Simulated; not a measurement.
Ag, configuration [Kr] 4d10 5s0.75 4f0.25 (fractional occupations, a model configuration). Calculated with a radial shooting solver on a logarithmic mesh with Libxc functionals: Dirac Kohn-Sham, LDA (Slater exchange, Perdew-Wang correlation), spin-unpolarised, spherical densities, point nucleus; open shells fill j = l - 1/2 first.

Normalised radial functions P(r) = r R(r) (large component), r in bohr:

r           4s1/2    4d3/2    5s1/2
0.002673   0.1083   0.0000   0.0291
0.003214   0.1253   0.0000   0.0336
0.003863   0.1440   0.0001   0.0387
0.004643   0.1644   0.0001   0.0441
0.005581   0.1859   0.0002   0.0499
0.006708   0.2080   0.0003   0.0558
0.007999   0.2286   0.0005   0.0614
0.009615   0.2480   0.0009   0.0666
0.01156    0.2631   0.0014   0.0706
0.01389    0.2709   0.0023   0.0727
0.0167     0.2679   0.0038   0.0719
0.02007    0.2498   0.0062   0.0670
0.02413    0.2123   0.0099   0.0569
0.029      0.1517   0.0158   0.0406
0.03486    0.0661   0.0248   0.0176
0.0419    -0.0428   0.0383  -0.0117
0.05037   -0.1674   0.0583  -0.0452
0.06054   -0.2929   0.0867  -0.0788
0.07277   -0.3958   0.1255  -0.1063
0.08748   -0.4465   0.1763  -0.1195
0.1051    -0.4148   0.2384  -0.1105
0.1264    -0.2805   0.3084  -0.0737
0.1519    -0.0476   0.3779  -0.0104
0.1826     0.2444   0.4330   0.0682
0.2195     0.5183   0.4548   0.1407
0.2638     0.6749   0.4229   0.1792
0.3171     0.6277   0.3214   0.1602
0.3782     0.3623   0.1545   0.0808
0.4546    -0.0969  -0.0811  -0.0490
0.5464    -0.6149  -0.3483  -0.1849
0.6568    -1.0300  -0.6013  -0.2722
0.7895    -1.2185  -0.7925  -0.2669
0.949     -1.1523  -0.8887  -0.1565
1.141     -0.9048  -0.8845   0.0332
1.371     -0.5975  -0.7997   0.2523
1.648     -0.3318  -0.6668   0.4483
1.981     -0.1533  -0.5171   0.5827
2.381     -0.0578  -0.3737   0.6366
2.862     -0.0173  -0.2509   0.6108
3.44      -0.0039  -0.1549   0.5219
4.136     -0.0007  -0.0866   0.3966
4.971     -0.0001  -0.0430   0.2657
5.975     0.0000  -0.0184   0.1543
7.182     0.0000  -0.0066   0.0762
8.633     0.0000  -0.0019   0.0313
10.38     0.0000  -0.0004   0.0103
12.47     0.0000  -0.0001   0.0027
14.99     0.0000  0.0000   0.0005
17.88     0.0000  0.0000   0.0001
21.49      0.0000  0.0000   0.0000
25.83      0.0000  0.0000   0.0000
31.05      0.0000  0.0000   0.0000
37.32      0.0000  0.0000   0.0000
44.86      0.0000  0.0000   0.0000
53.93      0.0000  0.0000   0.0000
64.82      0.0000   0.0000   0.0000
77.91      0.0000   0.0000   0.0000
93.65      0.0000   0.0000   0.0000
112.6      0.0000   0.0000   0.0000

4s1/2: eigenvalue -96.777 eV, 3 radial nodes at r = 0.0391, 0.157, 0.439 bohr, <r> = 0.911 bohr, 90 % of the charge inside 1.33 bohr. 4d3/2: eigenvalue -9.760 eV, 1 radial node at r = 0.428 bohr, <r> = 1.40 bohr, 90 % of the charge inside 2.28 bohr. 5s1/2: eigenvalue -6.174 eV, 4 radial nodes at r = 0.0391, 0.156, 0.426, 1.11 bohr, <r> = 3.01 bohr, 90 % of the charge inside 4.56 bohr.

The run behind this took 0.2 s of wall time on one thread (processor not recorded).
